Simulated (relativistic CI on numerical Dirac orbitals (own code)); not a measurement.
# Calculated levels, Dy3+

Calculated at this level of theory: Dirac-Coulomb-Breit CI, separate exchange-only KLI orbitals for each configuration, model QED, valence Slater integrals scaled by 0.85, P86 correlation estimate, and configurations built on the next ion tied to the tabulated ionisation energy (semi-empirical) (own radial code, finite nucleus).

Configuration list (outside the closed core [Kr] 4d10 5s2): 4f⁹5p⁶, 4f⁸5p⁶5d, 4f⁸5p⁶6s, 4f⁸5p⁶6p, 4f⁸5p⁶7s, 4f¹¹5p⁴, 4f¹⁰5p⁵, 4f⁸5p⁶7p. Levels of other configurations are missing.

The lowest level is 4f⁹5p⁶ ⁶H°15/2, with 93 % of that term; Hund's rules for 4f⁹5p⁶ give ⁶H° with J = 15/2, in agreement.

| No. | Configuration | Term | J | E (eV) | % | Next component (%) | Lifetime (s) | jj configuration (%) |
| --- | --- | --- | --- | --- | --- | --- | --- | --- |
| 1 | 4f⁹5p⁶ | ⁶H° | 15/2 | 0.0000 | 93 | 7 ⁴I° |  | 4f5/2^5 4f7/2^4 (44) |
| 2 | 4f⁹5p⁶ | ⁶H° | 13/2 | 0.4329 | 96 | 3 ⁴I° | 4.70e-01 | 4f5/2^5 4f7/2^4 (52) |
| 3 | 4f⁹5p⁶ | ⁶H° | 11/2 | 0.7229 | 93 | 3 ⁴G° | 8.98e-01 | 4f5/2^4 4f7/2^5 (54) |
| 4 | 4f⁹5p⁶ | ⁶H° | 9/2 | 0.9489 | 92 | 5 ⁴G° | 1.45e+00 | 4f5/2^3 4f7/2^6 (34) |
| 5 | 4f⁹5p⁶ | ⁶F° | 11/2 | 1.0616 | 94 | 4 ⁴G° | 4.31e+00 | 4f5/2^5 4f7/2^4 (47) |
| 6 | 4f⁹5p⁶ | ⁶H° | 7/2 | 1.1249 | 92 | 7 ⁴G° | 2.73e+00 | 4f5/2^4 4f7/2^5 (38) |
| 7 | 4f⁹5p⁶ | ⁶F° | 9/2 | 1.2003 | 85 | 13 ⁴F° | 7.55e+00 | 4f5/2^5 4f7/2^4 (37) |
| 8 | 4f⁹5p⁶ | ⁶H° | 5/2 | 1.2554 | 91 | 8 ⁴G° | 7.86e+00 | 4f5/2^4 4f7/2^5 (36) |
| 9 | 4f⁹5p⁶ | ⁶F° | 7/2 | 1.4467 | 90 | 8 ⁴F° | 1.71e+00 | 4f5/2^4 4f7/2^5 (42) |
| 10 | 4f⁹5p⁶ | ⁶F° | 5/2 | 1.6252 | 92 | 4 ⁴D° | 3.14e+00 | 4f5/2^4 4f7/2^5 (40) |
| 11 | 4f⁹5p⁶ | ⁶F° | 3/2 | 1.7206 | 89 | 8 ⁴D° | 1.63e+01 | 4f5/2^4 4f7/2^5 (51) |
| 12 | 4f⁹5p⁶ | ⁶F° | 1/2 | 1.7897 | 90 | 10 ⁴D° | 3.50e+01 | 4f5/2^5 4f7/2^4 (36) |
| 13 | 4f⁹5p⁶ | ⁴F° | 9/2 | 2.4869 | 61 | 19 ⁴G° | 5.74e-02 | 4f7/2^3 (34) |
| 14 | 4f⁹5p⁶ | ⁴I° | 15/2 | 2.5011 | 50 | 17 ²K° | 5.48e-02 | 4f7/2^3 (59) |
| 15 | 4f⁹5p⁶ | ⁴G° | 11/2 | 2.7666 | 89 | 4 ²H° | 4.54e-02 | 4f5/2^5 4f7/2^4 (40) |
| 16 | 4f⁹5p⁶ | ⁴M° | 21/2 | 2.7955 | 93 | 7 ²N° |  | 4f5/2^5 4f7/2^4 (66) |
| 17 | 4f⁹5p⁶ | ⁴K° | 17/2 | 2.9333 | 42 | 25 ⁴M° | 1.49e+00 | 4f5/2^5 4f7/2^4 (93) |
| 18 | 4f⁹5p⁶ | ⁴I° | 13/2 | 2.9698 | 68 | 19 ⁴K° | 5.86e-02 | 4f5/2^5 4f7/2^4 (58) |
| 19 | 4f⁹5p⁶ | ⁴M° | 19/2 | 2.9724 | 65 | 31 ⁴L° | 1.41e+01 | 4f5/2^5 4f7/2^4 (61) |
| 20 | 4f⁹5p⁶ | ⁴F° | 7/2 | 3.0651 | 58 | 22 ⁴G° | 7.01e-02 | 4f5/2^5 4f7/2^4 (43) |
| 21 | 4f⁹5p⁶ | ⁴M° | 15/2 | 3.2438 | 54 | 19 ⁴I° | 1.21e-01 | 4f5/2^4 4f7/2^5 (61) |
| 22 | 4f⁹5p⁶ | ⁴I° | 11/2 | 3.2488 | 79 | 12 ⁴K° | 9.25e-02 | 4f5/2^4 4f7/2^5 (49) |
| 23 | 4f⁹5p⁶ | ⁴D° | 3/2 | 3.3792 | 32 | 27 ²P° | 7.53e-02 | 4f7/2^3 (60) |
| 24 | 4f⁹5p⁶ | ⁴M° | 17/2 | 3.4313 | 58 | 41 ⁴K° | 4.14e-01 | 4f5/2^4 4f7/2^5 (88) |
| 25 | 4f⁹5p⁶ | ⁴I° | 9/2 | 3.4538 | 89 | 9 ²H° | 1.76e-01 | 4f5/2^4 4f7/2^5 (41) |
| 26 | 4f⁹5p⁶ | ⁴F° | 5/2 | 3.4914 | 44 | 21 ⁴G° | 6.78e-02 | 4f5/2^4 4f7/2^5 (42) |
| 27 | 4f⁹5p⁶ | ⁴G° | 9/2 | 3.5721 | 56 | 23 ⁴F° | 3.94e-02 | 4f5/2^3 4f7/2^6 (40) |
| 28 | 4f⁹5p⁶ | ⁴L° | 19/2 | 3.5999 | 62 | 33 ⁴M° | 2.58e-01 | 4f5/2^4 4f7/2^5 (70) |
| 29 | 4f⁹5p⁶ | ⁴K° | 15/2 | 3.6127 | 59 | 15 ⁴L° |  | 4f5/2^4 4f7/2^5 (53) |
| 30 | 4f⁹5p⁶ | ⁴G° | 7/2 | 3.7280 | 32 | 27 ²F° |  | 4f5/2^5 4f7/2^4 (41) |
| 31 | 4f⁹5p⁶ | ⁶P° | 5/2 | 3.7951 | 37 | 18 ⁴P° |  | 4f5/2^5 4f7/2^4 (34) |
| 32 | 4f⁹5p⁶ | ⁴D° | 7/2 | 3.8267 | 44 | 33 ⁶P° |  | 4f5/2^5 4f7/2^4 (35) |
| 33 | 4f⁹5p⁶ | ⁴G° | 5/2 | 3.8484 | 34 | 22 ⁴D° |  | 4f5/2^5 4f7/2^4 (50) |
| 34 | 4f⁹5p⁶ | ⁴K° | 13/2 | 3.8831 | 43 | 27 ⁴L° |  | 4f5/2^3 4f7/2^6 (40) |
| 35 | 4f⁹5p⁶ | ⁴D° | 1/2 | 3.9071 | 53 | 27 ⁴P° |  | 4f5/2^5 4f7/2^4 (60) |
| 36 | 4f⁹5p⁶ | ⁴F° | 3/2 | 3.9808 | 65 | 19 ²D° |  | 4f5/2^5 4f7/2^4 (35) |
| 37 | 4f⁹5p⁶ | ⁴L° | 17/2 | 3.9877 | 70 | 12 ²L° |  | 4f5/2^4 4f7/2^5 (58) |
| 38 | 4f⁹5p⁶ | ⁴H° | 13/2 | 3.9878 | 86 | 4 ²I° |  | 4f5/2^4 4f7/2^5 (52) |
| 39 | 4f⁹5p⁶ | ⁴H° | 11/2 | 4.1006 | 76 | 9 ⁴I° |  | 4f5/2^4 4f7/2^5 (49) |
| 40 | 4f⁹5p⁶ | ⁴F° | 5/2 | 4.1288 | 41 | 25 ⁴D° |  | 4f5/2^3 4f7/2^6 (47) |
| 41 | 4f⁹5p⁶ | ⁶P° | 3/2 | 4.1322 | 47 | 20 ⁴F° |  | 4f5/2^4 4f7/2^5 (44) |
| 42 | 4f⁹5p⁶ | ⁴H° | 9/2 | 4.1619 | 43 | 39 ⁴G° |  | 4f5/2^3 4f7/2^6 (35) |
| 43 | 4f⁹5p⁶ | ⁴K° | 11/2 | 4.2080 | 76 | 7 ⁴I° |  | 4f5/2^4 4f7/2^5 (49) |
| 44 | 4f⁹5p⁶ | ⁴L° | 15/2 | 4.2653 | 43 | 18 ⁴M° |  | 4f5/2^3 4f7/2^6 (46) |
| 45 | 4f⁹5p⁶ | ⁶P° | 7/2 | 4.2689 | 31 | 29 ⁴H° |  | 4f5/2^4 4f7/2^5 (50) |
| 46 | 4f⁹5p⁶ | ⁴G° | 11/2 | 4.2704 | 67 | 13 ²H° |  | 4f5/2^3 4f7/2^6 (30) |
| 47 | 4f⁹5p⁶ | ⁴L° | 13/2 | 4.2767 | 45 | 28 ⁴K° |  | 4f5/2^4 4f7/2^5 (40) |
| 48 | 4f⁹5p⁶ | ²L° | 15/2 | 4.3926 | 29 | 25 ⁴L° |  | 4f5/2^3 4f7/2^6 (62) |
| 49 | 4f⁹5p⁶ | ⁶P° | 7/2 | 4.4179 | 30 | 28 ⁴H° |  | 4f5/2^3 4f7/2^6 (43) |
| 50 | 4f⁹5p⁶ | ⁴G° | 9/2 | 4.4720 | 61 | 27 ⁴H° |  | 4f5/2^4 4f7/2^5 (38) |
| 51 | 4f⁹5p⁶ | ⁴G° | 5/2 | 4.5321 | 51 | 14 ²F° |  | 4f5/2^4 4f7/2^5 (40) |
| 52 | 4f⁹5p⁶ | ⁴G° | 7/2 | 4.5843 | 54 | 29 ⁴H° |  | 4f5/2^4 4f7/2^5 (49) |
| 53 | 4f⁹5p⁶ | ⁴P° | 1/2 | 4.6325 | 71 | 26 ⁴D° |  | 4f5/2^4 4f7/2^5 (68) |
| 54 | 4f⁹5p⁶ | ²L° | 17/2 | 4.6614 | 72 | 10 ⁴M° |  | 4f5/2^3 4f7/2^6 (55) |
| 55 | 4f⁹5p⁶ | ⁴F° | 3/2 | 4.6658 | 84 | 8 ²D° |  | 4f5/2^5 4f7/2^4 (59) |
| 56 | 4f⁹5p⁶ | ²M° | 19/2 | 4.7640 | 59 | 35 ²N° |  | 4f5/2^4 4f7/2^5 (80) |
| 57 | 4f⁹5p⁶ | ²N° | 21/2 | 4.7766 | 73 | 21 ²O° |  | 4f5/2^4 4f7/2^5 (53) |
| 58 | 4f⁹5p⁶ | ⁶P° | 5/2 | 4.8564 | 22 | 22 ²D° |  | 4f5/2^4 4f7/2^5 (39) |
| 59 | 4f⁹5p⁶ | ²G° | 9/2 | 4.8868 | 29 | 27 ²H° |  | 4f5/2^5 4f7/2^4 (53) |
| 60 | 4f⁹5p⁶ | ⁶P° | 3/2 | 4.8940 | 30 | 21 ⁴P° |  | 4f5/2^3 4f7/2^6 (45) |
| 61 | 4f⁹5p⁶ | ⁴F° | 5/2 | 5.0025 | 61 | 23 ⁴G° |  | 4f5/2^4 4f7/2^5 (60) |
| 62 | 4f⁹5p⁶ | ⁴I° | 15/2 | 5.0037 | 72 | 22 ²K° |  | 4f5/2^4 4f7/2^5 (47) |
| 63 | 4f⁹5p⁶ | ²K° | 13/2 | 5.0861 | 64 | 18 ⁴L° |  | 4f5/2^3 4f7/2^6 (56) |
| 64 | 4f⁹5p⁶ | ⁴F° | 7/2 | 5.1072 | 75 | 13 ²G° |  | 4f5/2^4 4f7/2^5 (61) |
| 65 | 4f⁹5p⁶ | ²P° | 3/2 | 5.1485 | 45 | 17 ⁴D° |  | 4f5/2^3 4f7/2^6 (45) |
| 66 | 4f⁹5p⁶ | ⁴I° | 13/2 | 5.2120 | 72 | 20 ²I° |  | 4f5/2^4 4f7/2^5 (58) |
| 67 | 4f⁹5p⁶ | ²H° | 11/2 | 5.2698 | 44 | 28 ⁴I° |  | 4f5/2^4 4f7/2^5 (45) |
| 68 | 4f⁹5p⁶ | ²F° | 7/2 | 5.3633 | 54 | 21 ⁴G° |  | 4f5/2^2 4f7/2^7 (48) |
| 69 | 4f⁹5p⁶ | ⁴I° | 9/2 | 5.3643 | 43 | 37 ⁴F° |  | 4f5/2^4 4f7/2^5 (59) |
| 70 | 4f⁹5p⁶ | ⁴I° | 11/2 | 5.4428 | 56 | 25 ²H° |  | 4f5/2^4 4f7/2^5 (36) |

Energies count from the lowest computed level; ° marks odd parity; lifetimes are radiative, by E1, M1, E2 decay to levels of this space only; some are left blank where a channel outside the calculation adds to the decay or the decay crosses a small, uncertain gap. Filled j subshells are mostly left out of the jj labels.

The mean weight of the leading LS term, summed over parents, in these 70 levels is 62 %, and that of the leading jj configuration (from the same eigenvectors) 49 %, so LS coupling describes them better.

Configurations that consist of the next ion and one excited electron were tied to the tabulated ionisation energy; Rydberg ones are usually within 1,000 to 3,000 cm⁻¹ and the lowest ones within about 6,000 (9,000 in d shells), while levels on excited terms of the next ion carry the error of that term, and the other configurations can be misplaced by 10,000 cm⁻¹ or more. Rates follow the energies as ν³ (E1, M1) or ν⁵ (E2), so rates, branching and lifetimes can be off by large factors. The fine structure of a lone outer electron comes out too small, for d and f at times inverted, and misplaced configurations move strength between like terms.

Landé's interval rule says that E(J) − E(J−1) = AJ with one A. For the ground term the intervals give A = -300.7, -315.4, -331.4, -359.9, -465.6 cm⁻¹ for J = 7/2, 9/2, 11/2, 13/2, 15/2; the multiplet is inverted.

LS names give the leading component of a level, which can be under half, so a name can repeat, a term be missing and a line seem to break the LS rules.

Timing: the calculation behind this took 17 s on one thread (processor not recorded).
